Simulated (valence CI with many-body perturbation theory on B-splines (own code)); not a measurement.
Results of a calculation; reference values are marked as such.
A CI+MBPT run for Fl⁴¹⁺

The program does CI of the valence electrons with many-body perturbation theory for a frozen closed Dirac-Fock core.

Command, and the settings that its task file holds:

```sh
python run_cv.py task.json out
```

```
atom Fl  Z=114  mass_number=290  rms_radius_fm=6.1036
core [Xe] 4f14
valence 5s5
avg = 1
basis = S
breit = 1
cap = 10000
capref = 1200
cscale = 1
de = 0.0
dress = 0
eps = 2e-08
extrap = 1
h = 0.27
hh = 1
l2 = 3
lcore = 6
maxit = 60
n2 = 5
natural = 1
nlev = 21
nno = [3, 3, 3, 3, 1]
nroot = 26
nsp = [3, 3, 2, 2, 0]
pt2 = 1
qed = 1
rpa = 1
s1 = 1
s2 = 1
s3 = 1
screen = 1
tol = 2e-05
whole = 1
```

Task: What became of the run, and why?

Result: It gave no result: a shell was given more electrons than it holds. The program said: "a valence shell holds more than 4l+2 electrons".
